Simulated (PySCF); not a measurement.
C4H9 (SMILES [CH2-]C(C)C), charge -1, singlet, geometry from GFN2-xTB (in this run its highest filled SCF level lies above zero, so its values depend strongly on the basis, on diffuse functions most of all); HF/STO-3G in PySCF.

A correct input:

PySCF was given this input:
```python
from pyscf import gto, scf

mol = gto.Mole()
mol.atom = '''
    C     0.003607    0.072759    0.358527
    H     0.014130   -0.024556    1.491846
    C     0.001972    1.489052   -0.212949
    H    -0.878369    2.022651    0.264792
    H     0.894098    2.017892    0.247925
    C     1.242518   -0.686502   -0.130181
    H     1.272518   -0.673301   -1.219109
    H     2.148534   -0.203547    0.235865
    H     1.247660   -1.730211    0.209644
    C    -1.248439   -0.679813   -0.106477
    H    -1.299085   -0.666395   -1.194638
    H    -1.252717   -1.723497    0.233437
    H    -2.144719   -0.192018    0.276719
'''
mol.basis = 'sto-3g'
mol.charge = -1
mol.spin = 0
mol.verbose = 4
mol.build()

mf = scf.RHF(mol)
mf.kernel()
mf.analyze()
```

It converges to -154.58901 Eh.

Edit:
```diff
 mol.atom = '''
-    C     0.003607    0.072759    0.358527
-    H     0.014130   -0.024556    1.491846
-    C     0.001972    1.489052   -0.212949
-    H    -0.878369    2.022651    0.264792
-    H     0.894098    2.017892    0.247925
-    C     1.242518   -0.686502   -0.130181
-    H     1.272518   -0.673301   -1.219109
-    H     2.148534   -0.203547    0.235865
-    H     1.247660   -1.730211    0.209644
-    C    -1.248439   -0.679813   -0.106477
-    H    -1.299085   -0.666395   -1.194638
-    H    -1.252717   -1.723497    0.233437
-    H    -2.144719   -0.192018    0.276719
+C     0.00360706    0.07275878    0.35852744
+H     0.01413019   -0.02455558    1.49184561
+C     0.00197210    1.48905250   -0.21294948
+H    -0.87836911    2.02265113    0.26479170
+H     0.89409793    2.01789160    0.24792523
+C     1.24251803   -0.68650164   -0.13018073
+H     1.27251834   -0.67330054   -1.21910898
+H     2.14853428   -0.20354655    0.23586489
+H     1.24765967   -1.73021109    0.20964392
+C    -1.24843893   -0.67981278   -0.10647724
+H    -1.29908454   -0.66639513   -1.19463808
+H    -1.25271749   -1.72349693
+H    -2.14471882   -0.19201806    0.27671870
 '''
```

Question: What happens when this is run?

Answer: The z coordinate of atom 12 was lost. The program stops before any SCF cycle: `ValueError: Coordinates error in H    -1.25271749   -1.72349693`.

Edit:
```diff
 mol.atom = '''
-    C     0.003607    0.072759    0.358527
-    H     0.014130   -0.024556    1.491846
-    C     0.001972    1.489052   -0.212949
-    H    -0.878369    2.022651    0.264792
-    H     0.894098    2.017892    0.247925
-    C     1.242518   -0.686502   -0.130181
-    H     1.272518   -0.673301   -1.219109
-    H     2.148534   -0.203547    0.235865
-    H     1.247660   -1.730211    0.209644
-    C    -1.248439   -0.679813   -0.106477
-    H    -1.299085   -0.666395   -1.194638
-    H    -1.252717   -1.723497    0.233437
-    H    -2.144719   -0.192018    0.276719
+C     0.00681636    0.13749417    0.67751867
+H     0.02670219   -0.04640332    2.81917962
+C     0.00372673    2.81390141   -0.40241620
+H    -1.65987705    3.82225668    0.50038379
+H     1.68960022    3.81326247    0.46851078
+C     2.34801878   -1.29730008   -0.24600593
+H     2.40471115   -1.27235362   -2.30378209
+H     4.06014136   -0.38464723    0.44572004
+H     2.35773507   -3.26962510    0.39616959
+C    -2.35920766   -1.28465997   -0.20121282
+H    -2.45491399   -1.25930429   -2.25753879
+H    -2.36729297   -3.25693717    0.44113209
+H    -4.05293118   -0.36286154    0.52292256
 '''
```

Question: What does the program do after this edit?

Answer: Coordinates in bohr were typed where the program reads ångström. The run ends without an error, but with the wrong result: -152.05797 Eh against -154.58901 Eh for the correct input (2.53 Eh). Signs: nuclear repulsion 66.77 Eh in place of 126.19 Eh.

Edit:
```diff
 mf = scf.RHF(mol)
+mf.max_cycles = 200
+mf.conv_tol = 1e-2
 mf.kernel()
```

Question: What does the program do after this edit?

Answer: mf.max_cycles is no attribute (max_cycle is), and conv_tol is loose. The run ends without an error and gives nearly the same energy, 49.7 µEh from the correct input's -154.58901 Eh.

Edit:
```diff
 mol.spin = 0
+mol.unit = 'Bohr'
 mol.build()
```

Question: What does the program do after this edit?

Answer: unit='Bohr' was typed over coordinates in ångström. The run ends without an error, but with the wrong result: -144.40019 Eh against -154.58901 Eh for the correct input (10.19 Eh). Signs: nuclear repulsion 238.46 Eh in place of 126.19 Eh.
